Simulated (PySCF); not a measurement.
EPR parameters of C5H2N3O

Species: C5H2N3O (doublet state).
Numbering: `[CH:1]#[C:2][c:3]1[n:4][cH:5][n:6]([C:7]=[O:8])[n:9]1` (hydrogens: H10 on C1; H11 on C5)

Geometry (GFN2-xTB, Å), atoms numbered from 1 in this order:
```xyz
11
C5H2N3O angstrom
C     -3.3153   -0.2287    0.2142
C     -2.1217   -0.1355    0.1289
C     -0.7278   -0.0030    0.0048
N     -0.1448    0.9091   -0.8518
C      1.1169    0.7392   -0.6908
N      1.3443   -0.2619    0.2485
C      2.5165   -0.7723    0.6982
O      3.6387   -0.4728    0.4373
N      0.1447   -0.7138    0.6700
H     -4.3575   -0.3188    0.2967
H      1.9116    1.2611   -1.1820
```

The hyperfine couplings belong to this conformer and change with its torsions.

Computed, not measured: UKS B3LYP, pcH-1 on C H N O, non-relativistic, mean-field spin-orbit, GIAO (PySCF 2.14.0). Geometry: GFN2-xTB, one conformer, isolated molecule. The geometry wasn't refined by DFT: couplings that depend on bond lengths, twists or pyramidal angles can differ widely from those at the functional's own minimum. No stability test was run, so a lower SCF solution isn't excluded.

- g1, g2, g3: 1.99793, 2.00187, 2.00421
- g_iso: 2.00134
- Form of g: rhombic: the two nearest values differ by 37 % of g3 − g1
- ⟨S²⟩: 0.7530 (exact 0.7500)
- HOMO–LUMO gap, α and β orbitals: 4.26, 4.84 eV
- Total energy: -431.07667 Eh
- Basis functions: 245

Hyperfine couplings atom by atom, in mT; T1 to T3 are the principal values of the dipolar part (MHz turned into mT with g_iso):

```csv
atom,isotope,a_iso,T1,T2,T3,Mulliken spin population
C1,13C,-0.01,-0.02,0.00,0.02,0.00
C2,13C,-0.01,0.00,0.00,0.01,0.00
C3,13C,0.08,-0.06,0.02,0.03,0.00
N4,14N,0.01,-0.05,-0.04,0.09,0.01
C5,13C,0.51,-0.17,-0.15,0.33,0.03
N6,14N,2.02,-0.19,-0.17,0.37,0.01
C7,13C,19.36,-1.84,-1.64,3.48,0.69
O8,17O,-1.68,-3.98,1.87,2.11,0.26
N9,14N,0.03,-0.02,-0.01,0.03,0.00
H10,1H,0.01,-0.01,0.00,0.01,0.00
H11,1H,-0.02,-0.14,-0.02,0.16,0.00
```

The Mulliken spin populations are largest on C7 (+0.69) and O8 (+0.26).

Axes: g3 is normal to the molecular plane.

Under fast tumbling the dipolar parts average out, and these isotropic splittings remain: 1 × 14N (N6, I = 1, 3 lines) with 2.02 mT and 1 × 14N (N9, I = 1, 3 lines) with 0.03 mT.

The 13C coupling of C7 (542.4 MHz) shows only in satellite lines or after enrichment, since that isotope makes up about 1.07 % of natural carbon.

The 17O coupling of O8 (-47.2 MHz) shows only in satellite lines or after enrichment, since that isotope makes up about 0.038 % of natural oxygen.

The PySCF run behind this (11 atoms in its input) needed 93 s of wall time on one thread of Arm Neoverse N1, with a peak memory of 0.87 GiB. The host was shared with other jobs.
